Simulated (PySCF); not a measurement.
Geometry (Å), X unknown:
```tsv
atom	x	y	z
C1	-1.68	2.10	0.47
X2	-1.21	0.05	0.01
C3	-1.94	-0.45	-1.96
C4	-2.04	-1.30	1.47
C5	0.93	-0.15	0.03
C6	1.79	0.92	-0.25
C7	3.17	0.73	-0.22
C8	3.65	-0.54	0.08
N9	2.86	-1.58	0.35
C10	1.55	-1.38	0.32
H11	-1.31	2.76	-0.32
H12	-2.77	2.23	0.56
H13	-1.21	2.39	1.42
H14	-1.51	0.23	-2.70
H15	-1.65	-1.48	-2.21
H16	-3.04	-0.37	-1.99
H17	-1.82	-2.34	1.19
H18	-3.13	-1.18	1.53
H19	-1.61	-1.11	2.46
H20	1.38	1.91	-0.48
H21	3.86	1.55	-0.43
H22	4.73	-0.73	0.11
H23	0.93	-2.26	0.56
```

Total charge 0, multiplicity 1, PBE0-D3(BJ)/def2-SVP geometry.

GIAO shieldings of the other atoms, PBE, x2c-TZVPall-2c with free s on X and pcSseg-1 elsewhere, two-component X2C with screened spin–orbit coupling, gas phase (PySCF).

```csv
atoms,spin-free (ppm),with spin–orbit (ppm)
N9,-93.5,-92.5
C1/C3/C4,187.7,189.1
C5,35.2,36.5
C6,35.3,35.1
C7,52.8,52.9
C8,27.0,27.5
C10,21.2,20.9
H11/H12/H13/H14/H15/H16/H17/H18/H19,30.94,30.79
H20,23.55,23.53
H21,24.18,24.16
H22,22.57,22.55
H23,22.43,22.39
```

The difference holds spin–orbit coupling.

What is X, and roughly what is its own shielding with spin–orbit coupling?

Answers

X is tin (Sn); σ = 3254 ppm at X2. The compound is `[CH3][Sn]([CH3])([CH3])[c]1cccnc1`, C8H13NSn.

Of two timed runs behind this (inputs of 23 atoms), the shorter took 67 s of wall time and the longer 3.2 min, on one thread of Arm Neoverse V2. The hosts were shared, so the times are rough.
